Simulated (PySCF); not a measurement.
Positional isomers: quinoline boryl. Isolated molecules, 0 K electronic values unless said otherwise. One relaxed conformer stands for each flexible species; it need not be the lowest. Strings in code marks are SMILES.

The HOMO–LUMO gap from two functionals at the same geometries (B3LYP-D3(BJ)/def2-SVP), both in PySCF: PBE-D3(BJ)/def2-TZVP and M06-2X/def2-TZVP. 

```json
[
 {"species": "`Bc1ccc2ccccc2n1`", "M06-2X/def2-TZVP (eV)": "6.22"},
 {"species": "`Bc1cccc2cccnc12`", "M06-2X/def2-TZVP (eV)": "6.57"},
 {"species": "`c1ccc2c(c1)c(ccn2)B`", "M06-2X/def2-TZVP (eV)": "6.08"},
 {"species": "`c1c(B)cnc2c1cccc2`", "M06-2X/def2-TZVP (eV)": "6.36"}
]
```

Task: What does PBE-D3(BJ)/def2-TZVP give for each?

Result: 
- `Bc1ccc2ccccc2n1`: 2.45
- `Bc1cccc2cccnc12`: 2.68
- `c1ccc2c(c1)c(ccn2)B`: 2.51
- `c1c(B)cnc2c1cccc2`: 2.66
Over these rows, drawn at random from the members with no instability flagged (it was tested for open shells, ions and some series alone), PBE minus M06-2X: mean -3.73 eV, from -3.89 eV to -3.57 eV.
